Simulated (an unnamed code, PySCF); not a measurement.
The PySCF input:
```python
from pyscf import gto, scf, mp

mol = gto.M(
    atom='''
C     2.74901732    0.20059176    0.47162256
C     1.37774268    0.30187835   -0.19698174
N     1.43394256    0.84588122   -1.38567019
N     0.42742750   -0.18797426    0.57377218
C    -0.95517514   -0.23427438    0.19940476
C    -1.23936253   -1.11618671   -1.04288859
C    -1.68995621   -0.88282262    1.39404339
C    -1.59192643    1.16107376   -0.02318718
H     3.24721346    1.16939265    0.45257520
H     3.37421879   -0.51099719   -0.06899904
H     2.62929872   -0.13432790    1.49938523
H     0.51490875    0.90487194   -1.83189238
H    -0.74286950   -0.70879924   -1.91961954
H    -0.84751480   -2.11733855   -0.87003258
H    -2.31175744   -1.18233958   -1.24188820
H    -1.52967732   -0.28320210    2.28691874
H    -2.76178115   -0.96483134    1.20403838
H    -1.28175581   -1.87421361    1.57561228
H    -1.11246292    1.66920956   -0.85564952
H    -2.66195125    1.07727425   -0.22825414
H    -1.44749812    1.76839117    0.86901238
''',
    basis='sto-3g',
    charge=-1,
    verbose=4,
)

mf = scf.RHF(mol)
mf.kernel()

pt = mp.MP2(mf, frozen=8)
pt.kernel()
print('E(MP2) = %.10f' % pt.e_tot)
```

**Question.** Convert this to an input for the unnamed code.

**Answer.** This is not unique; one that fits is 
Unnamed-code input:
```yaml
crystal:
  periodic: [false, false, false]
  atoms:
    - {symbol: C, position_ang: [2.74901732, 0.20059176, 0.47162256]}
    - {symbol: C, position_ang: [1.37774268, 0.30187835, -0.19698174]}
    - {symbol: N, position_ang: [1.43394256, 0.84588122, -1.38567019]}
    - {symbol: N, position_ang: [0.42742750, -0.18797426, 0.57377218]}
    - {symbol: C, position_ang: [-0.95517514, -0.23427438, 0.19940476]}
    - {symbol: C, position_ang: [-1.23936253, -1.11618671, -1.04288859]}
    - {symbol: C, position_ang: [-1.68995621, -0.88282262, 1.39404339]}
    - {symbol: C, position_ang: [-1.59192643, 1.16107376, -0.02318718]}
    - {symbol: H, position_ang: [3.24721346, 1.16939265, 0.45257520]}
    - {symbol: H, position_ang: [3.37421879, -0.51099719, -0.06899904]}
    - {symbol: H, position_ang: [2.62929872, -0.13432790, 1.49938523]}
    - {symbol: H, position_ang: [0.51490875, 0.90487194, -1.83189238]}
    - {symbol: H, position_ang: [-0.74286950, -0.70879924, -1.91961954]}
    - {symbol: H, position_ang: [-0.84751480, -2.11733855, -0.87003258]}
    - {symbol: H, position_ang: [-2.31175744, -1.18233958, -1.24188820]}
    - {symbol: H, position_ang: [-1.52967732, -0.28320210, 2.28691874]}
    - {symbol: H, position_ang: [-2.76178115, -0.96483134, 1.20403838]}
    - {symbol: H, position_ang: [-1.28175581, -1.87421361, 1.57561228]}
    - {symbol: H, position_ang: [-1.11246292, 1.66920956, -0.85564952]}
    - {symbol: H, position_ang: [-2.66195125, 1.07727425, -0.22825414]}
    - {symbol: H, position_ang: [-1.44749812, 1.76839117, 0.86901238]}
basis:
  gaussian:
    orbitals: STO-3G
total_charge: -1
magnetization: {spin_polarized: false}
correlation: {method: mp2, electrons: outside_noble_gas}
accuracy: high
```

Both were run: PySCF gave -339.711437 Eh and the unnamed code -339.711437 Eh, 0.000 mEh apart.
